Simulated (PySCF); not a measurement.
Removal energies of Fm⁹⁰⁺ from EOM-IP-GCCSD

Reference: closed-shell Fm⁹⁰⁺, [Ne]; one electron is removed. Calculated with PySCF 2.14, two-component X2C-1e with screened spin-orbit coupling, an uncontracted even-tempered set (16 s from 23 bohr⁻², ratio 2.6; 14 p from 30 bohr⁻², ratio 2.6; 6 d from 31 bohr⁻², ratio 2.8; 3 f from 620 bohr⁻², ratio 2.8); frozen 1s2; the 48 highest virtual spinors dropped; of the others 52 kept and the rest restored at second order. No Breit or QED terms. Binding energies in eV.

```tsv
level	Koopmans	second order	EOM-CCSD
2s1/2	37188.1	37183.6	37183.6
2p1/2	36398.5	36394.1	36394.2
2p3/2	30388.0	30386.3	30386.4
```

For comparison, the ionisation energy of Fm⁹⁰⁺ is 30300 ± 300 eV (theoretical estimate listed by NIST; NIST Atomic Spectra Database, ionization energies).
